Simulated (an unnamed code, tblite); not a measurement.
Removing and adding an electron: [(Me)3Hf]2S (C6H18Hf2S). The state is a singlet with charge 0. Geometry: r2SCAN-D4/def2-SVP. The unnamed code, gas phase; energy differences of separate SCF runs; the oxidised species was run as a doublet alone; the reduced species was run as a doublet alone.

Cartesian coordinates in Å:
```
Hf 0.295 -1.733 -0.841
C 0.773 -3.887 -0.747
C 0.120 -1.211 -2.983
C -1.694 -1.498 0.099
S 1.951 -0.397 0.369
Hf 0.605 1.548 1.007
C -0.806 2.065 -0.617
C 1.872 3.328 1.323
C -0.549 1.262 2.872
H -0.024 -4.481 -1.239
H 1.723 -4.125 -1.264
H 0.863 -4.256 0.292
H 0.662 -0.289 -3.263
H 0.536 -2.033 -3.601
H -0.936 -1.080 -3.291
H -1.925 -2.401 0.699
H -1.807 -0.629 0.775
H -2.483 -1.406 -0.673
H -0.928 1.293 -1.401
H -0.457 2.985 -1.128
H -1.816 2.276 -0.215
H 2.430 3.616 0.412
H 1.249 4.197 1.616
H 2.614 3.172 2.128
H -0.081 1.848 3.689
H -0.596 0.212 3.213
H -1.591 1.624 2.772
```

In the def2 sets Hf takes a core potential; there is no spin–orbit coupling. The xTB rows come from tblite. B3LYP takes the VWN-RPA correlation. HOMO above LUMO, or a gap near zero within one spin, warns that the state may not be the lowest or that an electron is smeared out.

```csv
level,−HOMO (eV),vertical IE (eV),−LUMO (eV),vertical EA (eV),HOMO–LUMO gap (eV),IE − EA (eV),remarks
GFN1-xTB,10.54,12.56,8.09,5.86,2.45,6.70,–
GFN2-xTB,8.78,11.08,7.03,5.26,1.75,5.83,–
PBE-D4/def2-TZVP,6.09,8.15,2.28,0.25,3.82,7.91,"HOMO above zero (-1 doublet), gap within one spin near zero (+1 doublet)"
B3LYP-D4/def2-TZVP,7.12,8.71,1.64,0.20,5.48,8.51,HOMO above zero (-1 doublet)
PBE0-D4/def2-TZVP,7.35,8.77,1.44,0.16,5.91,8.61,HOMO above zero (-1 doublet)
```

   A HOMO above zero means that the electron is unbound at that level or that self-interaction error raises the level; the energy of removing that electron tells which. Raw xTB energy differences between charge states are shifted by several eV; the methods need an empirical correction for them. Sets without diffuse functions give affinities that are too small.

Wall times with 27 atoms in the input: PBE-D4/def2-TZVP single point in the unnamed code (3 runs), 7.5 to 22 s each on 4 threads; B3LYP-D4/def2-TZVP single point in the unnamed code (3 runs), 15 to 68 s each on 4 threads; PBE0-D4/def2-TZVP single point in the unnamed code (3 runs), 24 s to 1.9 min each on 4 threads. They ran on Arm Neoverse V2. The times give a sense of scale, and aren't a controlled comparison. The hosts were shared, and the unnamed code was a development build.
